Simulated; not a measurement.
Born–Oppenheimer molecular dynamics of CH10AlNO2 (15 atoms, charge 0, multiplicity 1). It starts from a rough guess of a transition structure, not a stationary point.

These are results of an electronic-structure code, UKS PBE0-D4/STO-3G, not measurements.

* ensemble: NVE (velocity Verlet)
* time step: 0.5 fs
* steps asked: 150
* starting velocities drawn for: 100 K
* seed: 653887

Frames 2.5 fs apart, positions in Å, forces in eV/Å.

Velocities at 5 fs (Å/ps):

```
Al 5.96 -6.49 5.57
O -5.53 2.89 11.84
C 0.05 2.61 -4.04
H 0.51 -8.21 17.83
H -10.29 -17.69 -3.98
H 3.70 9.32 -11.68
O 0.01 -1.97 -9.00
H -4.02 2.56 -0.23
N -7.05 10.56 -6.27
H -3.02 -1.09 -13.24
H 4.90 -8.01 3.73
H 9.55 1.09 -13.62
H 16.55 -3.22 -37.78
H 14.28 17.07 6.64
H -6.67 -10.65 -6.65
```

```xyz
15
Properties=species:S:1:pos:R:3:forces:R:3 time_fs=5 energy_less_start_eV=-0.578 T=443
Al -1.071 1.551 -0.321 2.99 -3.29 2.93
O 0.226 -0.083 -0.804 -1.68 1.75 1.98
C 0.761 -0.696 -1.994 -0.40 0.21 0.16
H -2.393 1.313 -0.876 -0.91 -0.51 -0.28
H -0.449 2.888 -0.490 0.47 0.11 0.06
H -0.301 -0.003 1.836 0.00 -0.46 -0.60
O -1.030 0.979 1.730 1.29 1.14 -0.96
H 0.385 -0.747 0.204 0.50 0.38 0.54
N 0.449 -1.073 1.506 -0.07 0.31 -0.24
H 1.883 -0.821 -1.906 -0.79 -0.02 -0.17
H 0.554 -0.068 -2.905 0.14 -0.47 0.51
H 0.294 -1.718 -2.148 0.50 0.68 -0.14
H -0.647 1.663 2.475 -0.81 -1.43 -2.60
H 0.024 -2.050 1.704 0.52 1.53 -0.13
H 1.436 -1.107 1.978 -1.76 0.09 -1.05
15
Properties=species:S:1:pos:R:3:forces:R:3 time_fs=7.5 energy_less_start_eV=-1.239 T=833
Al -1.053 1.531 -0.304 1.73 -3.91 2.58
O 0.209 -0.072 -0.772 -0.95 1.17 0.23
C 0.760 -0.689 -2.003 -0.84 0.38 1.87
H -2.415 1.279 -0.839 -0.19 -0.32 -0.05
H -0.457 2.853 -0.499 0.70 0.57 0.02
H -0.294 0.005 1.791 -0.21 -0.45 -0.33
O -1.028 0.975 1.705 -0.10 -1.17 -3.84
H 0.389 -0.731 0.220 0.32 0.20 0.44
N 0.431 -1.045 1.490 0.00 1.45 -0.80
H 1.858 -0.823 -1.941 0.06 0.09 0.21
H 0.567 -0.092 -2.890 -0.27 0.57 -0.53
H 0.329 -1.698 -2.184 -0.07 0.09 0.08
H -0.622 1.629 2.323 0.69 1.28 0.41
H 0.062 -1.978 1.717 -1.05 -0.60 0.00
H 1.376 -1.125 1.933 0.18 0.67 -0.28
15
Properties=species:S:1:pos:R:3:forces:R:3 time_fs=10 energy_less_start_eV=-1.616 T=1059
Al -1.032 1.502 -0.281 0.60 -3.39 1.67
O 0.189 -0.058 -0.739 -0.18 0.56 -1.13
C 0.754 -0.680 -2.002 -1.34 1.56 2.10
H -2.447 1.225 -0.804 0.80 -0.02 0.23
H -0.427 2.847 -0.506 0.38 -0.02 0.13
H -0.298 -0.011 1.728 -0.22 -0.01 0.26
O -1.026 0.968 1.666 -0.42 -0.89 -3.82
H 0.411 -0.703 0.259 -0.08 -0.01 -0.19
N 0.413 -1.012 1.470 -1.06 0.70 -0.98
H 1.835 -0.820 -1.964 0.76 0.21 0.49
H 0.565 -0.088 -2.900 -0.31 0.61 -0.23
H 0.359 -1.673 -2.216 -0.66 -0.64 0.23
H -0.559 1.661 2.182 0.92 1.31 0.74
H 0.044 -1.931 1.729 -1.29 -0.76 -0.19
H 1.331 -1.106 1.874 2.11 0.78 0.70
15
Properties=species:S:1:pos:R:3:forces:R:3 time_fs=12.5 energy_less_start_eV=-1.895 T=1225
Al -1.008 1.466 -0.255 0.35 -2.18 0.54
O 0.169 -0.041 -0.710 0.47 0.05 -2.27
C 0.743 -0.663 -1.992 -1.08 1.64 1.11
H -2.435 1.170 -0.757 0.92 0.12 0.17
H -0.374 2.839 -0.505 -0.06 -0.77 0.26
H -0.315 -0.028 1.680 -0.02 0.47 0.69
O -1.025 0.959 1.613 1.51 3.09 -0.98
H 0.428 -0.676 0.286 -0.41 -0.15 -0.87
N 0.392 -0.977 1.448 1.17 -2.15 1.27
H 1.849 -0.804 -1.958 -0.23 0.38 0.51
H 0.546 -0.051 -2.918 -0.06 -0.12 0.94
H 0.354 -1.678 -2.233 -0.42 0.20 0.54
H -0.455 1.752 2.076 -1.42 -2.27 -1.11
H -0.041 -1.918 1.727 0.31 1.21 -0.68
H 1.380 -1.041 1.845 -1.02 0.49 -0.13
15
Properties=species:S:1:pos:R:3:forces:R:3 time_fs=15 energy_less_start_eV=-2.194 T=1402
Al -0.984 1.425 -0.227 0.49 -1.25 -0.55
O 0.149 -0.024 -0.690 0.94 -0.34 -3.21
C 0.725 -0.639 -1.975 -0.79 0.96 1.33
H -2.373 1.120 -0.703 0.09 0.08 -0.25
H -0.324 2.789 -0.489 -0.18 -0.80 0.28
H -0.333 -0.020 1.669 0.22 0.24 0.38
O -1.019 0.959 1.556 0.73 2.50 -0.42
H 0.422 -0.657 0.268 -0.54 -0.17 -0.46
N 0.376 -0.949 1.429 1.79 -1.30 1.29
H 1.850 -0.766 -1.923 -0.91 0.34 0.35
H 0.523 -0.017 -2.888 -0.04 -0.09 0.75
H 0.325 -1.673 -2.218 -0.02 0.92 0.66
H -0.422 1.730 1.918 -0.78 -1.19 0.09
H -0.113 -1.848 1.689 0.75 0.35 -0.20
H 1.383 -0.949 1.814 -1.75 -0.23 -0.04
15
Properties=species:S:1:pos:R:3:forces:R:3 time_fs=17.5 energy_less_start_eV=-2.077 T=1335
Al -0.959 1.381 -0.200 0.21 -0.71 -2.09
O 0.134 -0.008 -0.681 1.14 -0.61 -3.61
C 0.704 -0.609 -1.952 -1.07 1.03 2.44
H -2.307 1.075 -0.664 -0.88 -0.02 -0.72
H -0.283 2.695 -0.457 0.09 -0.02 0.14
H -0.338 0.000 1.679 0.26 -0.39 -0.29
O -1.011 0.968 1.497 -2.02 -1.07 0.09
H 0.385 -0.648 0.224 -0.30 -0.15 0.53
N 0.366 -0.927 1.416 -0.53 0.92 -0.52
H 1.805 -0.709 -1.868 -0.07 0.05 0.14
H 0.496 0.015 -2.819 -0.22 0.53 -0.45
H 0.292 -1.619 -2.167 -0.09 0.18 0.30
H -0.418 1.657 1.772 2.16 2.69 2.16
H -0.148 -1.765 1.642 0.03 -1.75 0.67
H 1.302 -0.870 1.787 1.30 -0.68 1.20
15
Properties=species:S:1:pos:R:3:forces:R:3 time_fs=20 energy_less_start_eV=-1.942 T=1252
Al -0.934 1.336 -0.179 -1.02 0.24 -4.75
O 0.122 0.005 -0.686 1.00 -0.87 -2.64
C 0.677 -0.574 -1.917 -1.27 1.89 1.79
H -2.287 1.030 -0.665 -0.65 0.08 -0.67
H -0.236 2.600 -0.418 0.39 0.83 -0.13
H -0.330 0.000 1.675 -0.15 -0.27 -0.36
O -1.008 0.976 1.440 1.00 1.90 4.77
H 0.331 -0.647 0.208 0.26 0.03 0.48
N 0.354 -0.902 1.402 -0.68 -1.00 0.38
H 1.756 -0.649 -1.805 0.84 -0.23 -0.11
H 0.457 0.073 -2.770 -0.07 0.21 -0.46
H 0.253 -1.557 -2.098 -0.25 -0.82 -0.23
H -0.327 1.695 1.732 -1.02 -0.74 0.65
H -0.171 -1.766 1.629 0.74 -0.48 0.50
H 1.279 -0.830 1.823 0.89 -0.76 0.79
15
Properties=species:S:1:pos:R:3:forces:R:3 time_fs=22.5 energy_less_start_eV=-1.409 T=937
Al -0.910 1.291 -0.168 -2.29 2.13 -7.55
O 0.114 0.015 -0.700 0.48 -0.89 -0.23
C 0.644 -0.530 -1.873 -0.12 0.77 -0.73
H -2.302 0.991 -0.704 0.38 0.29 -0.21
H -0.169 2.549 -0.385 0.16 0.65 -0.22
H -0.333 -0.013 1.652 -0.77 0.45 0.09
O -1.003 0.990 1.401 1.93 2.22 8.16
H 0.292 -0.645 0.216 0.74 0.21 -0.27
N 0.341 -0.882 1.389 1.91 -3.47 2.72
H 1.748 -0.602 -1.749 -0.01 -0.31 -0.51
H 0.416 0.142 -2.744 0.25 -0.62 0.26
H 0.203 -1.535 -2.041 0.29 -0.09 -0.44
H -0.283 1.707 1.737 -2.22 -1.78 -0.12
H -0.153 -1.797 1.643 0.98 0.91 -0.01
H 1.299 -0.833 1.899 -1.70 -0.48 -0.95
15
Properties=species:S:1:pos:R:3:forces:R:3 time_fs=25 energy_less_start_eV=-1.110 T=757
Al -0.892 1.251 -0.173 -2.87 4.15 -8.05
O 0.108 0.022 -0.714 -0.24 -0.41 2.86
C 0.611 -0.482 -1.834 1.78 -1.88 -3.62
H -2.297 0.968 -0.756 0.85 0.37 0.10
H -0.094 2.534 -0.365 -0.42 -0.16 -0.10
H -0.376 -0.004 1.633 -0.52 0.20 0.22
O -0.992 1.010 1.391 -1.48 -1.42 6.94
H 0.296 -0.632 0.213 0.83 0.04 -0.02
N 0.334 -0.876 1.387 1.30 -2.58 2.06
H 1.740 -0.573 -1.722 -0.72 -0.23 -0.68
H 0.387 0.179 -2.709 0.23 -0.50 0.03
H 0.169 -1.517 -2.010 0.68 0.69 -0.49
H -0.348 1.635 1.746 1.08 1.71 1.47
H -0.084 -1.786 1.660 -0.26 -0.24 -0.10
H 1.238 -0.863 1.929 -0.23 0.26 -0.60
15
Properties=species:S:1:pos:R:3:forces:R:3 time_fs=27.5 energy_less_start_eV=-0.938 T=655
Al -0.880 1.220 -0.197 -2.69 5.77 -5.61
O 0.101 0.028 -0.719 -0.21 -0.47 5.05
C 0.587 -0.444 -1.812 2.80 -3.30 -5.56
H -2.246 0.966 -0.804 0.28 0.25 0.04
H -0.042 2.513 -0.352 -0.73 -0.48 -0.14
H -0.448 0.015 1.626 0.43 -0.38 0.24
O -0.985 1.027 1.407 -1.61 -0.97 5.49
H 0.347 -0.616 0.212 0.40 -0.20 0.70
N 0.333 -0.880 1.394 -1.16 -1.19 0.05
H 1.696 -0.557 -1.734 0.04 -0.11 -0.50
H 0.371 0.189 -2.675 -0.03 0.26 -0.81
H 0.172 -1.466 -2.008 0.28 0.03 -0.60
H -0.368 1.645 1.834 0.74 1.26 0.91
H -0.029 -1.790 1.670 -1.05 -1.26 -0.22
H 1.173 -0.879 1.931 2.51 0.80 0.97
15
Properties=species:S:1:pos:R:3:forces:R:3 time_fs=30 energy_less_start_eV=-1.149 T=782
Al -0.874 1.202 -0.232 -2.52 6.65 -1.82
O 0.094 0.030 -0.705 1.51 -2.23 4.12
C 0.576 -0.422 -1.817 2.00 -2.08 -5.40
H -2.182 0.979 -0.852 -0.86 0.06 -0.31
H -0.032 2.466 -0.347 -0.52 0.03 -0.29
H -0.496 0.016 1.635 0.91 -0.16 0.40
O -0.984 1.041 1.444 0.49 1.82 5.05
H 0.420 -0.612 0.248 -0.28 -0.22 0.52
N 0.328 -0.891 1.402 0.87 -2.27 2.04
H 1.657 -0.548 -1.775 1.13 0.01 -0.23
H 0.354 0.210 -2.683 -0.06 0.33 -0.57
H 0.190 -1.416 -2.042 -0.36 -1.02 -0.65
H -0.351 1.720 1.967 -1.81 -1.85 -1.65
H -0.027 -1.853 1.665 -0.02 0.49 -0.67
H 1.222 -0.851 1.971 -0.47 0.43 -0.53
15
Properties=species:S:1:pos:R:3:forces:R:3 time_fs=32.5 energy_less_start_eV=-1.603 T=1050
Al -0.874 1.199 -0.271 -3.36 6.29 1.24
O 0.093 0.025 -0.676 3.64 -4.39 0.98
C 0.575 -0.409 -1.849 1.13 -1.22 -3.67
H -2.165 0.997 -0.916 -1.07 0.03 -0.31
H -0.052 2.423 -0.360 0.01 0.92 -0.37
H -0.494 0.009 1.665 0.55 0.50 0.22
O -0.982 1.060 1.499 -0.98 -0.72 1.03
H 0.477 -0.620 0.312 -0.78 -0.10 -0.23
N 0.327 -0.910 1.419 1.94 -1.65 2.81
H 1.675 -0.538 -1.831 0.29 0.20 -0.08
H 0.335 0.249 -2.723 0.09 -0.12 0.37
H 0.191 -1.416 -2.112 -0.20 -0.23 -0.21
H -0.421 1.709 2.020 0.03 0.00 -0.44
H -0.029 -1.894 1.624 0.51 0.85 -0.39
H 1.254 -0.799 1.986 -1.81 -0.36 -0.94
```

Of the whole run (75 fs, mean temperature of the second half 869 K): The conserved energy stayed within 0.54 meV per atom of its start (net change -0.38 meV per atom), so the integration is sound. The kinetic energy rose, since the run started high on the potential surface and went downhill. It ends in pieces (CH7AlO2 + H3N), so much of that is their flight and rotation, not heat. A run of 0.075 ps of so small a system gives no equilibrium averages. The orbitals were unrestricted but ended closed-shell. Limits of this set-up: minimal basis.

Time of the run: 9 min on 1 thread of Arm Neoverse V2, on a shared host, peak memory 0.15 GiB.
